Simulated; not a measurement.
Np72+, 21 electrons, occupied as [Ar] 3d3.

Calculated with a radial shooting solver on a logarithmic mesh with Libxc functionals: Dirac Kohn-Sham, LB94 model potential, spin-unpolarised, spherical densities, finite nucleus; open shells fill j = l - 1/2 first; Fermi nuclear charge, rms radius 5.7436 fm.

Energy parts (eV):
| part | energy |
|---|---|
| kinetic | 800555.34 |
| electron-nucleus | -1485575.29 |
| Hartree | 67753.42 |
(The LB94 potential has no energy functional, so no total or exchange-correlation energy is given.)

Orbitals (lengths in bohr, moments of r in powers of bohr; <r^-3> diverges for s and p1/2; r(max) is where P^2 peaks):
orbital	occ.	eigenvalue (eV)	<r^2>	r(max)	<r^-3>
1s1/2	2	-124962.0	0.0002534	0.007965	-
2s1/2	2	-28091.14	0.003678	0.04761	-
2p1/2	2	-27385.53	0.002521	0.03380	-
2p3/2	4	-23272.91	0.003646	0.04282	37470
3s1/2	2	-10800.08	0.02205	0.1312	-
3p1/2	2	-10514.33	0.01951	0.1208	-
3p3/2	4	-9454.278	0.02445	0.1372	10530
3d3/2	3	-9054.940	0.01776	0.1039	1923
3d5/2	0	-8828.715	0.01903	0.1082	1472

The highest occupied level is 3d3/2 at -9054.9 eV. For comparison, the ionisation energy in NIST's Atomic Spectra Database is 9070 eV (theoretical). In exact Kohn-Sham theory the highest level is minus the ionisation energy; the functional's error, spin-orbit coupling or QED terms that a run lacks, the filling of open shells and the uncertainty of a tabulated value can all part the two. The density falls to 0.001 e/bohr^3 at r = 0.47 bohr. The electron density at the nucleus is 6.712e+06 e/bohr^3. Summed over all electrons, <r^2> = 0.2617 bohr^2, which gives a Langevin (diamagnetic) susceptibility term of -0.207 x 10^-6 cm^3/mol.

Beside tabulated values, note that spin-unpolarised runs miss the spin-polarisation part of the exchange energy of open shells.

Time and hardware: the run behind this took 0.14 s on one thread (processor not recorded).
